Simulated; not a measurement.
Consider the formal exchange of groups at the Se–C bond: `C#C[Se]C` + `[OH][AlH2]` → `C[Se][AlH][OH]` + `C#C`.

Gas-phase electronic energies from the program, PBE0-D4/def2-TZVP geometries. CBS: MP2 limit from def2 TZ/QZ plus the TZ coupled-cluster correction, frozen cores. This one scheme is used for every species. Functionals use def2-TZVPP. For Se outer-core shells are correlated without core-valence functions, which leaves a few kJ/mol of doubt a bond. Scalar relativity is left out up to krypton. Each species was taken in one conformer, which may not be the lowest.

```
         species  PBE energy (Eh)
      `C#C[Se]C`      -2517.72390
    `[OH][AlH2]`       -319.31079
`C[Se][AlH][OH]`      -2759.83513
           `C#C`        -77.25199
```

Task: Work out ΔE.

Result: ΔE = (-2759.83513) + (-77.25199) − (-2517.72390) − (-319.31079) = -0.05243 Eh = -32.9 kcal/mol. CCSD(T)/CBS gives -36.1 kcal/mol.

Largest T1 diagnostic among the species: 0.013.

From PBE to PBE0 (25 % exact exchange), in def2-TZVPP and without D4, ΔE moves by −1.5 kcal/mol. In def2-TZVPP, CCSD(T) changes the Hartree–Fock value by +1.7 kcal/mol (the triples alone add +0.4 kcal/mol) and MP2 changes it by +2.3 kcal/mol.

Wall times of runs on species here (4 to 9 atoms): PBE0-D4/def2-TZVPP single point (4 runs), 0.4 to 3.5 s each; CCSD(T)/def2-TZVPP single point (4 runs), 1.1 s to 1.8 min each. They ran on 2 to 4 threads of Arm Neoverse V1 or Arm Neoverse V2 (where recorded). Some hosts were shared, so the times are rough. The program was a development build.
